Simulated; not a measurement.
One change: `CC([SiH3])(Cl)Cl` becomes `[SiH3]C([SiH3])(Cl)Cl`.

PBE0-D4/def2-TZVP geometries, multiplicity 1.

```
                                      property  `CC([SiH3])(Cl)Cl`
size of the dipole moment (PBE/def2-TZVPP) / D                1.72
            LUMO energy (PBE0/def2-TZVPP) / eV               -0.35
             LUMO energy (PBE/def2-TZVPP) / eV               -1.38
         HOMO energy (ωB97M-V/def2-TZVPP) / eV              -10.36
           LUMO energy (B3LYP/def2-TZVPP) / eV               -0.58
            HOMO energy (PBE0/def2-TZVPP) / eV               -8.14
```

(1) Give the same properties after the change, and the shifts. (Estimate.)

Results:

(1) The program gave:
| property | `[SiH3]C([SiH3])(Cl)Cl` | shift |
| --- | --- | --- |
| size of the dipole moment (PBE/def2-TZVPP) / D | 1.20 | -0.52 |
| LUMO energy (PBE0/def2-TZVPP) / eV | -0.81 | -0.46 |
| LUMO energy (PBE/def2-TZVPP) / eV | -1.81 | -0.43 |
| HOMO energy (ωB97M-V/def2-TZVPP) / eV | -10.10 | 0.26 |
| LUMO energy (B3LYP/def2-TZVPP) / eV | -1.02 | -0.44 |
| HOMO energy (PBE0/def2-TZVPP) / eV | -7.89 | 0.25 |

With PBE0 the HOMO rises by 0.25 eV and the LUMO falls by 0.46 eV, so the gap narrows by about 0.71 eV. PBE moves the HOMO by 0.22 eV and ωB97M-V by 0.26 eV. Dipoles are sizes alone; their direction can turn.

B3LYP here is the variant with VWN-RPA as its local correlation; programs differ in this.

Positive LUMOs are unbound, so they and the gaps depend on the basis.

Wall-clock times of runs on species here (11 atoms): PBE0-D4/def2-TZVPP single point (2 runs), 4.4 to 5.5 s each; B97M-V/def2-TZVPP single point, 12 s; wB97M-V/def2-TZVPP single point (2 runs), 16 to 18 s each; PBE0-D4/def2-TZVP relaxation (2 runs), 35 s each; PBE0-D4/def2-TZVP vibrational analysis, 3.5 min. They ran on 4 threads of Arm Neoverse V1. The hosts were shared with other jobs. The program was a development build.
